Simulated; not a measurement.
def2 core potentials replace the inner electrons of Cd.

B3LYP has the VWN-RPA correlation part, as in Gaussian. 

Cartesian coordinates (Å):
```xyz
22

Cd     0.3429    -0.1179     1.2578
Cd    -0.3163     0.0128    -1.2546
C      1.2004     0.0132     3.4602
H      2.2960     0.0123     3.5346
C      0.3454     1.1723     3.5061
H      0.6856     2.2158     3.5240
C     -1.0025     0.7227     3.5780
H     -1.8903     1.3673     3.6156
C     -1.0062    -0.7017     3.5789
H     -1.8941    -1.3454     3.6271
C      0.3446    -1.1556     3.5070
H      0.6867    -2.1970     3.5671
C      1.2305    -0.0011    -3.6010
H      2.3269    -0.0025    -3.6586
C      0.4049     1.1557    -3.5233
H      0.7452     2.1990    -3.5425
C     -0.9630     0.7248    -3.4498
H     -1.8507     1.3694    -3.4945
C     -0.9640    -0.7249    -3.4835
H     -1.8544    -1.3647    -3.5392
C      0.3975    -1.1557    -3.5768
H      0.7346    -2.1988    -3.6323
```
Charge 0, spin multiplicity 1.

Question: Give the total energy, dipole moment and LUMO at the level B3LYP-D3(BJ)/def2-SVPD // PBE-D3(BJ)/def2-SVP.

Answer: 
The total energy is -722.4020 Ha and the dipole moment comes out as 0.12 D. The LUMO is -1.61 eV.
